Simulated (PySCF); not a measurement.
PySCF input file for C₄H₁₀N₂, SMILES C(C/C=N\C)N, HF/def2-TZVP. Coordinates come from a B3LYP-D3(BJ)/def2-SVP optimisation. The structure was generated by enumeration; whether it is a known compound was not checked. One conformer was computed; it need not be the lowest.

```python
import numpy as np
from pyscf import gto, scf, dft, lo
from pyscf.data import radii
from pyscf.prop.polarizability import rks as pol

mol = gto.M(
    atom='''
    C     2.26583378    0.21594610    0.49614279
    N     1.79577692   -0.77172996   -0.44681062
    C     0.62902212   -0.71902637   -0.94675362
    C    -0.48109647    0.27345063   -0.68190820
    C    -1.37011698   -0.14344470    0.51358507
    N    -2.50168015    0.72382497    0.79322151
    H     2.51734359   -0.29201393    1.44279871
    H     1.57254160    1.04630361    0.72886755
    H     3.20974587    0.64733427    0.12201707
    H     0.36694642   -1.53638556   -1.64220105
    H    -0.07977657    1.28275049   -0.49252575
    H    -1.11383469    0.34395996   -1.58303033
    H    -1.74645688   -1.16674411    0.34299104
    H    -0.74048241   -0.20422719    1.41771800
    H    -2.18495856    1.67829679    0.96813048
    H    -3.12160066    0.77450660   -0.01603806
    ''',
    basis='def2-TZVP',
    charge=0,
    spin=0,
    max_memory=1600,
    verbose=4,
)
mf = scf.RHF(mol).density_fit(auxbasis='def2-universal-jkfit')
mf.conv_tol = 1e-10
mf.max_cycle = 100
mf.kernel()
mf.analyze()

# [left out here: the lines that compute and print the populations, bond orders and multipoles]
```

It prints:

```
PySCF version 2.14.0

[INPUT] verbose = 4
[INPUT] num. atoms = 16
[INPUT] num. electrons = 48
[INPUT] charge = 0
[INPUT] spin (= nelec alpha-beta = 2S) = 0
[INPUT] symmetry False subgroup None
[INPUT] Mole.unit = angstrom
[INPUT] Symbol           X                Y                Z      unit          X                Y                Z       unit  Magmom
[INPUT]  1 C      2.265833780000   0.215946100000   0.496142790000 AA    4.281805287988   0.408078986668   0.937573991778 Bohr   0.0
[INPUT]  2 N      1.795776920000  -0.771729960000  -0.446810620000 AA    3.393526559615  -1.458358266522  -0.844349701347 Bohr   0.0
[INPUT]  3 C      0.629022120000  -0.719026370000  -0.946753620000 AA    1.188679533093  -1.358762915640  -1.789105049241 Bohr   0.0
[INPUT]  4 C     -0.481096470000   0.273450630000  -0.681908200000 AA   -0.909140567795   0.516746799290  -1.288619740095 Bohr   0.0
[INPUT]  5 C     -1.370116980000  -0.143444700000   0.513585070000 AA   -2.589145850816  -0.271071197020   0.970535123966 Bohr   0.0
[INPUT]  6 N     -2.501680150000   0.723824970000   0.793221510000 AA   -4.727490334761   1.367830955422   1.498971410014 Bohr   0.0
[INPUT]  7 H      2.517343590000  -0.292013930000   1.442798710000 AA    4.757089946529  -0.551826352258   2.726494414776 Bohr   0.0
[INPUT]  8 H      1.572541600000   1.046303610000   0.728867550000 AA    2.971672943485   1.977227266044   1.377360050583 Bohr   0.0
[INPUT]  9 H      3.209745870000   0.647334270000   0.122017070000 AA    6.065540623754   1.223284481345   0.230578844822 Bohr   0.0
[INPUT] 10 H      0.366946420000  -1.536385560000  -1.642201050000 AA    0.693428236190  -2.903347930137  -3.103310225973 Bohr   0.0
[INPUT] 11 H     -0.079776570000   1.282750490000  -0.492525750000 AA   -0.150755868457   2.424047112252  -0.930738776796 Bohr   0.0
[INPUT] 12 H     -1.113834690000   0.343959960000  -1.583030330000 AA   -2.104842512140   0.649990122216  -2.991493770580 Bohr   0.0
[...]
pop of  0 C 2py           1.00677
pop of  0 C 2pz           1.02200
pop of  0 C 3px           0.00280
pop of  0 C 3py           0.00457
pop of  0 C 3pz           0.00364
pop of  0 C 4px           0.00047
pop of  0 C 4py           0.00053
pop of  0 C 4pz           0.00058
pop of  0 C 3dxy          0.00331
pop of  0 C 3dyz          0.00288
pop of  0 C 3dz^2         0.00225
pop of  0 C 3dxz          0.00209
pop of  0 C 3dx2-y2       0.00143
pop of  0 C 4dxy          0.00017
pop of  0 C 4dyz          0.00031
pop of  0 C 4dz^2         0.00009
pop of  0 C 4dxz          0.00013
pop of  0 C 4dx2-y2       0.00026
pop of  0 C 4f-3          0.00038
pop of  0 C 4f-2          0.00084
pop of  0 C 4f-1          0.00077
pop of  0 C 4f+0          0.00014
pop of  0 C 4f+1          0.00009
pop of  0 C 4f+2          0.00009
pop of  0 C 4f+3          0.00030
pop of  1 N 1s            1.99999
pop of  1 N 2s            1.38823
pop of  1 N 3s            0.01009
pop of  1 N 4s            0.00048
pop of  1 N 5s            0.00006
pop of  1 N 2px           1.34143
pop of  1 N 2py           1.38133
pop of  1 N 2pz           1.13861
pop of  1 N 3px           0.00705
pop of  1 N 3py           0.00922
pop of  1 N 3pz           0.00617
pop of  1 N 4px           0.00020
pop of  1 N 4py           0.00032
pop of  1 N 4pz           0.00025
pop of  1 N 3dxy          0.00162
pop of  1 N 3dyz          0.00344
pop of  1 N 3dz^2         0.00114
pop of  1 N 3dxz          0.00307
pop of  1 N 3dx2-y2       0.00449
pop of  1 N 4dxy          0.00011
pop of  1 N 4dyz          0.00015
pop of  1 N 4dz^2         0.00009
pop of  1 N 4dxz          0.00011
pop of  1 N 4dx2-y2       0.00013
pop of  1 N 4f-3          0.00007
pop of  1 N 4f-2          0.00025
pop of  1 N 4f-1          0.00009
pop of  1 N 4f+0          0.00012
pop of  1 N 4f+1          0.00018
pop of  1 N 4f+2          0.00054
pop of  1 N 4f+3          0.00039
pop of  2 C 1s            1.99999
pop of  2 C 2s            0.98441
pop of  2 C 3s            0.00519
pop of  2 C 4s            0.00082
pop of  2 C 5s            0.00021
pop of  2 C 2px           0.94961
pop of  2 C 2py           0.99654
pop of  2 C 2pz           0.94840
pop of  2 C 3px           0.00976
pop of  2 C 3py           0.00484
pop of  2 C 3pz           0.00482
pop of  2 C 4px           0.00104
pop of  2 C 4py           0.00046
pop of  2 C 4pz           0.00056
pop of  2 C 3dxy          0.00413
pop of  2 C 3dyz          0.00241
pop of  2 C 3dz^2         0.00212
pop of  2 C 3dxz          0.00393
pop of  2 C 3dx2-y2       0.00205
pop of  2 C 4dxy          0.00028
pop of  2 C 4dyz          0.00023
pop of  2 C 4dz^2         0.00019
pop of  2 C 4dxz          0.00009
pop of  2 C 4dx2-y2       0.00048
pop of  2 C 4f-3          0.00039
pop of  2 C 4f-2          0.00033
pop of  2 C 4f-1          0.00027
pop of  2 C 4f+0          0.00031
pop of  2 C 4f+1          0.00030
pop of  2 C 4f+2          0.00056
pop of  2 C 4f+3          0.00052
pop of  3 C 1s            1.99999
pop of  3 C 2s            1.01785
pop of  3 C 3s            0.00223
pop of  3 C 4s            0.00124
pop of  3 C 5s            0.00006
pop of  3 C 2px           1.04060
pop of  3 C 2py           1.05915
pop of  3 C 2pz           1.05907
pop of  3 C 3px           0.00249
pop of  3 C 3py           0.00288
pop of  3 C 3pz           0.00210
pop of  3 C 4px           0.00043
pop of  3 C 4py           0.00045
pop of  3 C 4pz           0.00044
pop of  3 C 3dxy          0.00287
pop of  3 C 3dyz          0.00071
pop of  3 C 3dz^2         0.00169
pop of  3 C 3dxz          0.00206
pop of  3 C 3dx2-y2       0.00080
pop of  3 C 4dxy          0.00026
pop of  3 C 4dyz          0.00021
pop of  3 C 4dz^2         0.00030
pop of  3 C 4dxz          0.00043
pop of  3 C 4dx2-y2       0.00044
pop of  3 C 4f-3          0.00031
pop of  3 C 4f-2          0.00032
pop of  3 C 4f-1          0.00010
pop of  3 C 4f+0          0.00003
pop of  3 C 4f+1          0.00107
pop of  3 C 4f+2          0.00014
pop of  3 C 4f+3          0.00049
pop of  4 C 1s            1.99999
pop of  4 C 2s            0.99723
pop of  4 C 3s            0.00249
pop of  4 C 4s            0.00078
pop of  4 C 5s            0.00005
pop of  4 C 2px           0.95249
pop of  4 C 2py           1.01494
pop of  4 C 2pz           1.03217
pop of  4 C 3px           0.00400
pop of  4 C 3py           0.00263
pop of  4 C 3pz           0.00359
pop of  4 C 4px           0.00054
pop of  4 C 4py           0.00049
pop of  4 C 4pz           0.00049
pop of  4 C 3dxy          0.00295
pop of  4 C 3dyz          0.00108
pop of  4 C 3dz^2         0.00192
pop of  4 C 3dxz          0.00393
pop of  4 C 3dx2-y2       0.00218
pop of  4 C 4dxy          0.00030
pop of  4 C 4dyz          0.00024
pop of  4 C 4dz^2         0.00030
pop of  4 C 4dxz          0.00030
pop of  4 C 4dx2-y2       0.00025
pop of  4 C 4f-3          0.00036
pop of  4 C 4f-2          0.00025
pop of  4 C 4f-1          0.00011
pop of  4 C 4f+0          0.00004
pop of  4 C 4f+1          0.00101
pop of  4 C 4f+2          0.00012
pop of  4 C 4f+3          0.00037
pop of  5 N 1s            1.99999
pop of  5 N 2s            1.35203
pop of  5 N 3s            0.00482
pop of  5 N 4s            0.00123
pop of  5 N 5s            0.00002
pop of  5 N 2px           1.31246
pop of  5 N 2py           1.23904
pop of  5 N 2pz           1.56125
pop of  5 N 3px           0.00844
pop of  5 N 3py           0.00398
pop of  5 N 3pz           0.01618
pop of  5 N 4px           0.00060
pop of  5 N 4py           0.00083
pop of  5 N 4pz           0.00084
pop of  5 N 3dxy          0.00234
pop of  5 N 3dyz          0.00097
pop of  5 N 3dz^2         0.00312
pop of  5 N 3dxz          0.00258
pop of  5 N 3dx2-y2       0.00132
pop of  5 N 4dxy          0.00003
pop of  5 N 4dyz          0.00015
pop of  5 N 4dz^2         0.00003
pop of  5 N 4dxz          0.00008
pop of  5 N 4dx2-y2       0.00019
pop of  5 N 4f-3          0.00025
pop of  5 N 4f-2          0.00017
pop of  5 N 4f-1          0.00009
pop of  5 N 4f+0          0.00006
pop of  5 N 4f+1          0.00056
pop of  5 N 4f+2          0.00025
pop of  5 N 4f+3          0.00024
pop of  6 H 1s            0.88704
pop of  6 H 2s            0.00505
pop of  6 H 3s            0.00196
pop of  6 H 2px           0.00012
pop of  6 H 2py           0.00038
pop of  6 H 2pz           0.00098
pop of  7 H 1s            0.92586
pop of  7 H 2s            0.00415
pop of  7 H 3s            0.00168
pop of  7 H 2px           0.00059
pop of  7 H 2py           0.00094
pop of  7 H 2pz           0.00017
pop of  8 H 1s            0.88746
pop of  8 H 2s            0.00514
pop of  8 H 3s            0.00196
pop of  8 H 2px           0.00105
pop of  8 H 2py           0.00022
pop of  8 H 2pz           0.00021
pop of  9 H 1s            0.89549
pop of  9 H 2s            0.00616
pop of  9 H 3s            0.00231
pop of  9 H 2px           0.00025
pop of  9 H 2py           0.00106
pop of  9 H 2pz           0.00061
pop of  10 H 1s           0.90493
pop of  10 H 2s           0.00403
pop of  10 H 3s           0.00175
pop of  10 H 2px          0.00018
pop of  10 H 2py          0.00116
pop of  10 H 2pz          0.00004
pop of  11 H 1s           0.90630
pop of  11 H 2s           0.00452
pop of  11 H 3s           0.00178
pop of  11 H 2px          0.00045
pop of  11 H 2py          0.00006
pop of  11 H 2pz          0.00085
pop of  12 H 1s           0.90400
pop of  12 H 2s           0.00478
pop of  12 H 3s           0.00194
pop of  12 H 2px          0.00027
pop of  12 H 2py          0.00123
pop of  12 H 2pz          0.00006
pop of  13 H 1s           0.90252
pop of  13 H 2s           0.00465
pop of  13 H 3s           0.00197
pop of  13 H 2px          0.00040
pop of  13 H 2py          0.00010
pop of  13 H 2pz          0.00108
pop of  14 H 1s           0.78349
pop of  14 H 2s           0.00570
pop of  14 H 3s           0.00311
pop of  14 H 2px          0.00041
pop of  14 H 2py          0.00121
pop of  14 H 2pz          0.00137
pop of  15 H 1s           0.78311
pop of  15 H 2s           0.00572
pop of  15 H 3s           0.00312
pop of  15 H 2px          0.00137
pop of  15 H 2py          0.00031
pop of  15 H 2pz          0.00131
 [note: PySCF takes these on meta-Lowdin orbitals]
 ** Mulliken atomic charges  **
charge of    0C =     -0.16235
charge of    1N =     -0.29942
charge of    2C =      0.07477
charge of    3C =     -0.20120
charge of    4C =     -0.02757
charge of    5N =     -0.51412
charge of    6H =      0.10446
charge of    7H =      0.06662
charge of    8H =      0.10396
charge of    9H =      0.09413
charge of   10H =      0.08791
charge of   11H =      0.08605
charge of   12H =      0.08772
charge of   13H =      0.08928
charge of   14H =      0.20471
charge of   15H =      0.20505
Dipole moment(X, Y, Z, Debye): -1.05882,  1.84665, -0.72287
Mulliken charges [-0.1763 -0.3238 -0.0157 -0.1347 -0.0527 -0.5461  0.1211  0.0743  0.1188
  0.1137  0.0958  0.0908  0.1007  0.1037  0.2151  0.2152] spin [0. 0. 0. 0. 0. 0. 0. 0. 0. 0. 0. 0. 0. 0. 0. 0.]
lowdin charges [-0.3103  0.0422 -0.2187 -0.2598 -0.3137 -0.1807  0.1114  0.0939  0.1103
  0.1291  0.1272  0.129   0.1235  0.124   0.1463  0.1463] spin [0. 0. 0. 0. 0. 0. 0. 0. 0. 0. 0. 0. 0. 0. 0. 0.]
meta_lowdin charges [-0.1624 -0.2994  0.0748 -0.2012 -0.0276 -0.5141  0.1045  0.0666  0.104
  0.0941  0.0879  0.0861  0.0877  0.0893  0.2047  0.205 ] spin [0. 0. 0. 0. 0. 0. 0. 0. 0. 0. 0. 0. 0. 0. 0. 0.]
IAO charges [-0.2307 -0.3246  0.0683 -0.2687 -0.0738 -0.5898  0.1329  0.089   0.1327
  0.1231  0.1151  0.1155  0.1173  0.1184  0.2375  0.2378] spin [0. 0. 0. 0. 0. 0. 0. 0. 0. 0. 0. 0. 0. 0. 0. 0.]
bond order C1-N2: Mayer 0.907, Wiberg (Lowdin) 1.378
bond order C1-C3: Mayer 0.023, Wiberg (Lowdin) 0.269
bond order N2-C3: Mayer 2.012, Wiberg (Lowdin) 2.312
bond order N2-C4: Mayer -0.025, Wiberg (Lowdin) 0.163
bond order C3-C4: Mayer 0.943, Wiberg (Lowdin) 1.211
bond order C3-C5: Mayer 0.020, Wiberg (Lowdin) 0.145
bond order C4-C5: Mayer 0.971, Wiberg (Lowdin) 1.195
bond order C4-N6: Mayer 0.006, Wiberg (Lowdin) 0.121
bond order C5-N6: Mayer 0.951, Wiberg (Lowdin) 1.458
bond order C1-H7: Mayer 0.983, Wiberg (Lowdin) 0.922
bond order C1-H8: Mayer 0.977, Wiberg (Lowdin) 0.922
bond order C1-H9: Mayer 0.982, Wiberg (Lowdin) 0.924
bond order C3-H10: Mayer 0.982, Wiberg (Lowdin) 0.856
bond order C4-H11: Mayer 0.982, Wiberg (Lowdin) 0.849
bond order C4-H12: Mayer 0.976, Wiberg (Lowdin) 0.849
bond order C5-H13: Mayer 0.989, Wiberg (Lowdin) 0.872
bond order C5-H14: Mayer 0.988, Wiberg (Lowdin) 0.871
bond order N6-H15: Mayer 0.946, Wiberg (Lowdin) 0.959
bond order N6-H16: Mayer 0.945, Wiberg (Lowdin) 0.959
dipole / D [-1.0588  1.8466 -0.7229] traceless quadrupole (Buckingham) / D A [[-4.9831  3.9883 11.1808]
 [ 3.9883  3.9107  0.1873]
 [11.1808  0.1873  1.0724]]
ESP charges [ 0.0284 -0.5562  0.2348 -0.1772  0.3818 -1.0135  0.0695  0.0191  0.0817
  0.0533  0.0805  0.0412  0.0024  0.0328  0.3558  0.3655]
Isotropic polarizability 62.60368483
Polarizability anisotropy 20.927293387
 [note: both in bohr^3. PySCF takes this anisotropy from the diagonal elements only, so it depends on the axes; the off-diagonal elements (xy -1.49, xz 5.94, yz 3.77) make the rotation-invariant anisotropy larger]
```

The run converged.

Cost: very roughly 40 core-seconds.
